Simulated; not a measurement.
Two isomers of CH4BrFSi: A = `F[SiH2]CBr`, B = `FC([SiH3])Br`.

Isolated molecules relaxed with PBE0-D4/def2-TZVP; ΔE leaves out vibrations. CBS: MP2 limit from def2 TZ/QZ plus the TZ coupled-cluster correction, frozen cores. Functionals use def2-TZVPP. For Br outer-core shells are correlated without core-valence functions, which leaves a few kJ/mol of doubt a bond. Scalar relativity is left out up to krypton. One conformer a species, not always the lowest.

**Question.** Which isomer does CCSD(T)/CBS put lower? Give the gap. (Estimate.)

**Answer.** Computed: A, by 236.9 kJ/mol.

**Question.** Give E(B) − E(A) in kJ/mol with CCSD(T)/def2-TZVPP, B2PLYP, PBE-D4, r2SCAN-D4, HF/def2-TZVPP, PBE0-D4, ωB97M-V. (An estimate is asked.)

**Answer.** The calculation gave: CCSD(T)/def2-TZVPP 233.3, B2PLYP 232.8, PBE-D4 210.5, r2SCAN-D4 225.4, HF/def2-TZVPP 243.3, PBE0-D4 222.1, ωB97M-V 228.9. None reverses the order clearly.

Largest T1 diagnostic: 0.010.

From PBE to PBE0 (25 % exact exchange), in def2-TZVPP and without D4, E(B) − E(A) moves by +11.5 kJ/mol.

Wall-clock times of runs on species here (8 atoms): PBE-D4/def2-TZVPP single point (2 runs), 1.6 to 1.9 s each; CCSD(T)/def2-TZVPP single point (2 runs), 83 to 94 s each. They ran on 4 threads of Arm Neoverse V1 or Arm Neoverse V2. The hosts were shared, so the times are rough. The program was a development build.
